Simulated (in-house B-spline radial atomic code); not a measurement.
Successive ionisation energies of livermorium; each step leads to the configuration of the next row (after the last: [Ne] 3s2 3p6). Dirac energy differences include first-order Breit, QED and recoil terms. NIST's values go from ground level to ground level; the uncertainty of those that are theory runs from under 0.1 % in few-electron ions to several per cent in heavy many-electron ones. Computed with an all-electron radial atomic-structure program (B-spline basis): Dirac-Hartree-Fock, average of the configuration, finite nuclei.

For ions that NIST doesn't list, the configuration is carried over from the isoelectronic series.

```
  ion  configuration  ionisation energy (eV)  highest orbital  largest mean radius (bohr)
Lv89+       [Ar] 3d9                 13847.9            3d5/2                     0.11292
Lv90+       [Ar] 3d8                       ?                ?                           ?
Lv91+       [Ar] 3d7                 14319.0            3d5/2                      0.1121
Lv92+       [Ar] 3d6                 14557.1            3d5/2                      0.1117
Lv93+       [Ar] 3d5                 14796.8            3d5/2                     0.11129
Lv94+       [Ar] 3d4                 15038.3            3d5/2                     0.11089
Lv95+       [Ar] 3d3                       ?                ?                           ?
Lv96+       [Ar] 3d2                 15526.2            3d5/2                     0.11009
Lv97+       [Ar] 3d1                 15772.7            3d5/2                     0.10969
```

Q: Fill in the row of Lv90+.

A: ionisation energy (eV): 14082.6; highest orbital: 3d5/2; largest mean radius (bohr): 0.11251.

Q: Fill in the row of Lv95+.

A: ionisation energy (eV): 15281.4; highest orbital: 3d5/2; largest mean radius (bohr): 0.11048.

Run times: 10 timed runs behind this took 0.32 to 0.89 s of wall time each (median 0.54 s), on one thread (processor not recorded).
